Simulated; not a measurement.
The same path of BClF2 + H4Si (9 atoms, charge 0, multiplicity 1) was run twice with different band settings. Lost on the way: B1–F2, Si5–H9. Made: B1–Si5, F2–H9.

Computed with RKS B3LYP-D4/6-31G* in the program.

Relaxed end points:

```xyz
9
Properties=species:S:1:pos:R:3
B 0.074 0.668 -0.239
F -0.561 1.385 0.662
Cl 1.764 0.977 -0.593
F -0.576 -0.278 -0.887
Si 0.440 -2.700 1.219
H -0.911 -3.172 0.824
H 1.342 -2.708 0.041
H 0.993 -3.580 2.281
H 0.339 -1.314 1.750
```

```xyz
9
Properties=species:S:1:pos:R:3
B 0.055 -0.661 -0.276
F 0.681 0.402 1.987
Cl 1.062 0.080 -1.527
F -1.073 -0.014 0.033
Si 0.518 -2.439 0.579
H 0.305 -3.535 -0.408
H 1.942 -2.450 0.996
H -0.349 -2.696 1.760
H -0.236 0.590 1.914
```

Common settings: spring 5.0 eV/Å²; optimiser quadratic models (default); start path through a guess of the saddle point; force threshold 0.05 eV/Å; end points relaxed.

| run | movable images | climbing image | iteration limit |
| --- | --- | --- | --- |
| 1 | 7 | yes | 50 |
| 2 | 2 | no | 60 |

Problem. What does each run give, and how far can it be trusted?

Solution. Run 1: converged after 21 iterations, highest image 2.933 eV above the first end. Neighbouring images differ by up to 2.2 eV, so the band resolves the path poorly. A vibrational analysis at the climbing image gives 2 clearly imaginary modes (1144i, 83i cm⁻¹): a point of higher order, so a lower path passes nearby.
Run 2: converged after 16 iterations, highest image 2.017 eV above the first end. Neighbouring images differ by up to 1.3 eV, so the band resolves the path poorly. No image climbed, so the highest image needn't sit at the top of the path. A band with more images between the same ends climbed to 2.93 eV, so this one has probably stepped over the top. So few images can step over the top or miss a turn of the path.
The orbitals stay closed-shell, which can raise the energy where a bond breaks towards radicals; this wasn't checked here.

Wall time of the runs: B3LYP-D4/6-31G* relaxation (2 runs, 9 atoms), 57 s to 1.8 min each; B3LYP-D4/6-31G* vibrational analysis, 2.2 min; B3LYP-D4/6-31G* path search (2 runs, 9 atoms), 1.8 to 7.8 min each. They ran on 2 threads of Intel Xeon Platinum 8175M (Skylake/Cascade Lake). Launch command: `dft run input.yaml --threads 2 --pin off --max-ram 3072MiB --backend cpu --events-out ev --progress --plain --runs-dir out`. The times give a sense of scale, and aren't a controlled comparison. The hosts were shared with other jobs. The program was a development build.
